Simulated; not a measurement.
cyclobutene (C₄H₆), singlet, at a GFN2-xTB geometry; MP2/STO-3G run with an electronic-structure code.

This input is right and runs as meant.

The input:
Input:
```yaml
crystal:
  periodic: [false, false, false]
  atoms:
    - {symbol: C, position_ang: [0.00522404, -0.65803470, 0.81160491]}
    - {symbol: C, position_ang: [0.00258559, 0.67078963, 0.80110802]}
    - {symbol: C, position_ang: [-0.00181609, -0.78077129, -0.68679068]}
    - {symbol: C, position_ang: [-0.00489486, 0.76981077, -0.69903932]}
    - {symbol: H, position_ang: [0.01043100, -1.40624811, 1.58354624]}
    - {symbol: H, position_ang: [0.00479724, 1.43111936, 1.56113280]}
    - {symbol: H, position_ang: [-0.89062366, -1.24422161, -1.11243761]}
    - {symbol: H, position_ang: [0.88461218, -1.24076490, -1.12106160]}
    - {symbol: H, position_ang: [0.87971347, 1.22640274, -1.14055069]}
    - {symbol: H, position_ang: [-0.89552237, 1.22294603, -1.13192670]}
basis:
  gaussian:
    orbitals: STO-3G
magnetization: {spin_polarized: false}
correlation: {method: mp2}
```

It converges to -153.26055 Eh.

Edit:
```diff
 magnetization: {spin_polarized: false}
-correlation: {method: mp2}
+correlation: {method: mp2, frozen_orbitals: {"C": 0}}
```

What happens when this is run?

frozen_orbitals names only one element. The program stops before any SCF cycle: `Error: "frozen_orbitals" has no count for H`.

Edit:
```diff
-    - {symbol: H, position_ang: [0.00479724, 1.43111936, 1.56113280]}
+    - {symbol: H, position_ang: [0.00324909, 0.89888855, 1.02911545]}
```

What happens when this is run?

Two atoms were placed far too close. The run ends without an error, but with the wrong result: -150.13234 Eh against -153.26055 Eh for the correct input (3.13 Eh).

Edit:
Input:
```diff
   atoms:
-    - {symbol: C, position_ang: [0.00522404, -0.65803470, 0.81160491]}
-    - {symbol: C, position_ang: [0.00258559, 0.67078963, 0.80110802]}
-    - {symbol: C, position_ang: [-0.00181609, -0.78077129, -0.68679068]}
-    - {symbol: C, position_ang: [-0.00489486, 0.76981077, -0.69903932]}
-    - {symbol: H, position_ang: [0.01043100, -1.40624811, 1.58354624]}
-    - {symbol: H, position_ang: [0.00479724, 1.43111936, 1.56113280]}
-    - {symbol: H, position_ang: [-0.89062366, -1.24422161, -1.11243761]}
-    - {symbol: H, position_ang: [0.88461218, -1.24076490, -1.12106160]}
-    - {symbol: H, position_ang: [0.87971347, 1.22640274, -1.14055069]}
-    - {symbol: H, position_ang: [-0.89552237, 1.22294603, -1.13192670]}
+    - {symbol: C, position_ang: [0.00987200, -1.24350536, 1.53371100]}
+    - {symbol: C, position_ang: [0.00488606, 1.26760869, 1.51387475]}
+    - {symbol: C, position_ang: [-0.00343191, -1.47544390, -1.29784629]}
+    - {symbol: C, position_ang: [-0.00924994, 1.45473152, -1.32099287]}
+    - {symbol: H, position_ang: [0.01971173, -2.65742379, 2.99246870]}
+    - {symbol: H, position_ang: [0.00906547, 2.70442364, 2.95011344]}
+    - {symbol: H, position_ang: [-1.68303480, -2.35123808, -2.10220241]}
+    - {symbol: H, position_ang: [1.67167475, -2.34470585, -2.11849939]}
+    - {symbol: H, position_ang: [1.66241753, 2.31756530, -2.15532844]}
+    - {symbol: H, position_ang: [-1.69229202, 2.31103306, -2.13903146]}
 basis:
```

Predict the outcome of the edited job.

Coordinates in bohr were typed under position_ang. The run ends without an error, but with the wrong result: -151.48852 Eh against -153.26055 Eh for the correct input (1112.0 kcal/mol).

Edit:
```diff
   gaussian:
-    orbitals: STO-3G
+    orbital: STO-3G
 magnetization: {spin_polarized: false}
```

Predict the outcome of the edited job.

A key is misspelt. The program stops before any SCF cycle: `Error: YAML parse error: error: line 16 column 5: unknown field 'orbital', expected one of orbitals, fitting, final_grid, nuclear_model, ghost_atoms, point_charges, symmetry_tolerance_ang, pivot_positions_ang, initial_orbitals, maximum_overlap, occupation`.
